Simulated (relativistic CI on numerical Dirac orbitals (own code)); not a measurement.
# Level scheme of Mc⁴¹⁺

Computed by Dirac-Coulomb-Breit CI, KLI orbitals optimised for each configuration, a model potential for QED, unscaled Slater integrals (own radial code, finite nucleus).

Configurations in the expansion (outside the closed core [Kr] 4d10 4f14): 5s²5p⁶5d⁶, 5s²5p⁶5d⁵5f, 5s²5p⁵5d⁷, 5s²5p⁴5d⁸, 5s²5p⁶5d⁵5g, 5s²5p⁶5d⁵6s, 5s5p⁶5d⁷, 5s²5p⁶5d⁴5f6s, 5s²5p⁶5d⁵6p, 5s²5p⁶5d⁴6s², 5p⁶5d⁸, 5s²5p⁶5d⁵6d, 5s²5p⁶5d⁵7s, 5s5p⁶5d⁵6s², 5s5p⁶5d⁶6s, 5p⁶5d⁷6s. Levels of other configurations are missing.

The lowest level is 5s²5p⁶5d⁶ ³F4, with 42 % of that term; Hund's rules for 5s²5p⁶5d⁶ give ⁵D with J = 4, of which the calculation keeps J, while another term leads.

```tsv
No.	Configuration	Term	J	E (eV)	%	Landé g
1	5s²5p⁶5d⁶	³F	4	0.000	42	1.221
2	5s²5p⁶5d⁶	³P	2	2.449	36	1.236
3	5s²5p⁶5d⁶	³P	0	9.019	58	
4	5s²5p⁶5d⁶	⁵D	3	43.041	55	1.317
5	5s²5p⁶5d⁶	⁵D	4	43.470	47	1.191
6	5s²5p⁶5d⁶	⁵D	1	44.540	41	1.226
7	5s²5p⁶5d⁶	³G	5	46.658	63	1.133
8	5s²5p⁶5d⁶	³H	6	47.088	63	1.101
9	5s²5p⁶5d⁶	³F	2	48.537	46	1.010
10	5s²5p⁶5d⁶	³D	3	49.236	34	1.076
11	5s²5p⁶5d⁶	³P	0	51.667	55	
12	5s²5p⁶5d⁶	³P	1	53.688	73	1.279
13	5s²5p⁶5d⁶	¹G	4	54.289	49	1.056
14	5s²5p⁶5d⁶	¹D	2	54.358	28	1.122
15	5s²5p⁶5d⁶	³F	3	54.490	58	1.060
16	5s²5p⁶5d⁶	⁵D	2	88.023	66	1.424
17	5s²5p⁶5d⁶	⁵D	0	88.736	67	
18	5s²5p⁶5d⁶	³H	4	90.489	42	1.110
19	5s²5p⁶5d⁶	⁵D	3	91.090	36	1.204
20	5s²5p⁶5d⁶	³H	5	92.328	63	1.091
21	5s²5p⁶5d⁶	¹I	6	93.915	63	1.056
22	5s²5p⁶5d⁶	³D	1	94.223	51	0.982
23	5s²5p⁶5d⁶	³F	3	94.233	44	0.996
24	5s²5p⁶5d⁶	¹G	4	95.754	47	1.044
25	5s²5p⁶5d⁶	³F	2	95.900	35	1.055
26	5s²5p⁶5d⁶	³F	2	99.847	63	0.908
27	5s²5p⁶5d⁶	³F	4	101.893	62	1.159
28	5s²5p⁶5d⁶	¹D	2	107.057	72	1.041
29	5s²5p⁶5d⁶	¹S	0	113.112	77	
30	5s²5p⁶5d⁶	³P	1	135.565	57	1.497
31	5s²5p⁶5d⁶	¹G	4	140.389	33	1.037
32	5s²5p⁶5d⁶	³P	2	141.905	26	1.168
33	5s²5p⁶5d⁶	³F	3	142.734	36	1.070
34	5s²5p⁶5d⁶	³P	0	185.456	62	
35	5d⁵(2F)5f	³H°	4	216.108	19	1.054
36	5d⁵(2F)5f	³G°	3	217.116	18	1.068
37	5d⁵(2F)5f	³F°	2	218.996	24	1.034
38	5p⁵5d⁷(4F)	⁵G°	6	219.795	57	1.251
39	5d⁵(2D)5f	³D°	1	220.416	22	1.106
40	5d⁵(2D)5f	³H°	5	221.085	16	1.102
41	5p⁵5d⁷(2G)	³G°	5	221.573	36	1.190
42	5d⁵(2D)5f	³P°	0	222.035	38	
43	5p⁵5d⁷(2P)	³D°	3	222.486	45	1.239
44	5p⁵5d⁷(2D)	³P°	0	222.887	50	
45	5p⁵5d⁷(2P)	³P°	2	224.607	24	1.222
46	5p⁵5d⁷(2D)	³F°	4	226.596	29	1.208
47	5p⁵5d⁷(2D)	³P°	2	230.578	33	1.236
48	5p⁵5d⁷(2D)	³F°	4	231.282	42	1.221
49	5d⁵(2D)5f	³H°	6	233.275	28	1.194
50	5p⁵5d⁷(2D)	³D°	3	235.548	45	1.234
51	5p⁵5d⁷(2P)	³D°	3	236.451	29	1.276
52	5d⁵(2D)5f	³F°	4	238.003	15	1.205
53	5p⁵5d⁷(2D)	¹P°	1	238.803	22	1.100
54	5p⁵5d⁷(2D)	³P°	1	239.711	22	1.364
55	5d⁵(2D)5f	³G°	5	241.097	19	1.128
56	5d⁵(2F)5f	³D°	2	241.928	18	1.197
57	5s²5p⁶5d⁵5f	³G°	3	242.252	17	1.108
58	5d⁵(2D)5f	³D°	1	249.035	29	0.866
59	5d⁵(4G)5f	⁵I°	4	257.964	19	1.059
60	5d⁵(2F)5f	³G°	3	258.168	19	1.076
61	5d⁵(6S)5f	⁷F°	2	258.900	22	1.067
62	5d⁵(4G)5f	³P°	0	259.106	28	
63	5d⁵(6S)5f	⁷F°	1	259.617	26	0.956
64	5d⁵(4G)5f	⁵I°	5	260.572	24	1.017
65	5d⁵(2G)5f	³K°	6	260.896	28	1.005
66	5d⁵(2F)5f	³I°	5	261.273	18	1.094
67	5d⁵(4D)5f	⁵G°	3	261.382	21	0.967
68	5d⁵(4G)5f	³G°	4	261.740	19	1.097
69	5d⁵(4D)5f	⁵G°	2	262.010	44	0.768
70	5d⁵(2H)5f	³K°	7	262.969	31	1.037
```

Energies count from the lowest computed level; ° marks odd parity. Percentages are summed over parent terms; the parents shown are those of the largest component, closed shells are left out there.

The mean weight of the leading LS term, summed over parents, in these 70 levels is 39 %, and that of the leading jj configuration (from the same eigenvectors) 90 %, so jj coupling describes them better and the LS labels are nominal.

At this charge energies of transitions that change n are usually good to better than 1 %, and those within a shell (Δn = 0) to a few per cent.

LS names give the leading component of a level, which can be under half, so a name can repeat, a term be missing and a line seem to break the LS rules.

The run behind this took 1.8 s (wall time) on one thread (processor not recorded).
